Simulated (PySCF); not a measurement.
Predicted microwave data (PBE0/pcSseg-1 in PySCF (dipole) on a GFN2-xTB geometry, gas phase) for one isomer of C2H13ClN2Si3:

* Rotational constants: A = 1509, B = 505.6, C = 394.9 MHz
* Dipole components: |μa| = 1.47 D, |μb| = 1.12 D, |μc| = 0.75 D
* Inertial defect: -54.76 u·Å²
* κ: -0.80

Question: Which candidate fits, each taken in the one conformer that was computed?
A. `[SiH3:1][NH:2][CH2:3][CH2:4][N:5]([SiH3:6])[SiH2:7][Cl:8]` with Si1–N2–C3–C4 -82°, N2–C3–C4–N5 173°, C3–C4–N5–Si6 76°, C4–N5–Si7–Cl8 176°
B. `[CH3:1][NH:2][Si@@H:3]([CH2:4][SiH2:5][Cl:6])[SiH2:7][NH2:8]` with C1–N2–Si3–C4 -177°, N2–Si3–C4–Si5 -68°, Si3–C4–Si5–Cl6 63°, N2–Si3–Si7–N8 -162°, Si3–Si7–N8–H -48° and 175°

Answer: B. It is CN[Si@@H](C[SiH2]Cl)[SiH2]N, an asymmetric top, point group C1. The candidates at the same level (rigid rotor, commonest isotopes):

| SMILES | A (MHz) | B (MHz) | C (MHz) | μa (D) | μb (D) | μc (D) | Δ (u·Å²) | point group | rotor |
| --- | --- | --- | --- | --- | --- | --- | --- | --- | --- |
| CN[Si@@H](C[SiH2]Cl)[SiH2]N | 1509 | 505.6 | 394.9 | 1.47 | 1.12 | 0.75 | -54.76 | C1 | asymmetric top |
| [SiH3]NCCN([SiH3])[SiH2]Cl | 1742 | 435.4 | 365.1 | 1.38 | 0.92 | 0.82 | -66.52 | C1 | asymmetric top |

`[SiH3]NCCN([SiH3])[SiH2]Cl` has A 15 % too high. No structure here is proved a minimum.

Time and hardware: of two timed runs behind this (PBE0/pcSseg-1 NMR shielding; inputs of 21 atoms), the shorter took 54 s of wall time and the longer 60 s, on one thread of Arm Neoverse V1 or Arm Neoverse V2. The hosts were shared, so the times are rough.
